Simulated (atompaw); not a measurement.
# PBE PAW (atompaw) dataset for selenium (Se), scalar-relativistic all-electron reference.

atompaw 4.2.0.5 input, output lines left out:

```
Se 34
GGA-PBE scalarrelativistic loggrid 1500 logderivrange -18 5 576
4 4 3 0 0 0
4 0 1.5
4 1 4.5
0 0 0
c
c
v
v
c
v
v
v
2
1.30 1.20 0.90 1.00
n
n
y
-3.25
n
custom rrkj gramschmidtortho besselshape
3 -0.5 troulliermartins
1.22
1.00
0.65
1.30
1.30
1.30
```

All-electron outer shells of the reference configuration (PBE, scalar-relativistic, ld1.x):

```json
{"shell": "2s", "level (eV)": "-1608.01", "outermost node (bohr)": "0.06", "outermost maximum (bohr)": "0.17"}
{"shell": "2p", "level (eV)": "-1414.43", "outermost node (bohr)": "–", "outermost maximum (bohr)": "0.13"}
{"shell": "3s", "level (eV)": "-214.34", "outermost node (bohr)": "0.24", "outermost maximum (bohr)": "0.50"}
{"shell": "3p", "level (eV)": "-153.80", "outermost node (bohr)": "0.21", "outermost maximum (bohr)": "0.50"}
{"shell": "3d", "level (eV)": "-53.93", "outermost node (bohr)": "–", "outermost maximum (bohr)": "0.45"}
{"shell": "4s", "level (eV)": "-17.71", "outermost node (bohr)": "0.70", "outermost maximum (bohr)": "1.51"}
{"shell": "4p", "level (eV)": "-6.82", "outermost node (bohr)": "0.74", "outermost maximum (bohr)": "1.80"}
```

Does the generator finish with these settings?

Yes, a potential is produced.

Estimate the cutoffs (Ry, on a coarse ladder) from which the occupation-weighted sum of valence levels, in a spherical-Bessel basis at the reference potential, stays within 10 and 1 mRy of its value at 400 Ry.

200 Ry and over 300 Ry.

Does the potential have ghost states?

No extra level below or beside the all-electron valence levels (s, p, d, f tested).

Is the overlap operator S = 1 + Σ q|β⟩⟨β| positive definite (Bessel basis up to 400 Ry)?

Yes: its lowest eigenvalue is 0.18 (s channel).

Which valence shell sets the plane-wave cutoff?

3p: its level needs 230 Ry to come within 1 mRy, against 110 Ry for 4s.

Cost: the atompaw run behind this needed 6.8 s on one thread (processor not recorded).
